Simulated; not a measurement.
A geometry optimisation was started from the structure below. HfF(OH)3, start shape: square planar, trans F/O, O/O.

```xyz
8

Hf     0.0000    -0.3674     0.1099
O      2.4379    -0.3674     0.1099
H      2.8478    -0.3674     0.9890
O      0.0000     2.0705     0.1099
H      0.0000     2.4805    -0.7692
O     -2.4379    -0.3674     0.1099
H     -2.8478    -0.3674    -0.7692
F      0.0000    -2.7142     0.1099
```
Charge 0, spin multiplicity 1.

**Question.** What does the optimisation end at, by PBE0/def2-TZVP with def2 ECPs, restricted as run?

**Answer.** After 24 energy evaluations the energy has fallen by 840.0 kJ/mol and the intended bonds are there, in a shape that is tetrahedral. The end point (C3): minimum.

Final geometry:
Bond lengths (Å): Hf1–O2 1.924, Hf1–O4 1.924, Hf1–O6 1.924, Hf1–F8 1.924, O2–H3 0.951, O4–H5 0.951, O6–H7 0.951; angles (°): O2–Hf1–O4 110.5, O2–Hf1–O6 110.5, O2–Hf1–F8 108.4, O4–Hf1–O6 110.5, O4–Hf1–F8 108.4, O6–Hf1–F8 108.4, Hf1–O2–H3 161.1, Hf1–O4–H5 161.1, Hf1–O6–H7 161.1.

Spin–orbit coupling is left out, which matters for heavy atoms. Bonds are judged by distance (1.2 times the sum of covalent radii, 1.32 for bridging hydrogen, 1.5 where pieces are held stiffly; atoms across a flat four-ring of two O, N, S or halogen bridges, and doubly bridged s-block atoms, are not joined).
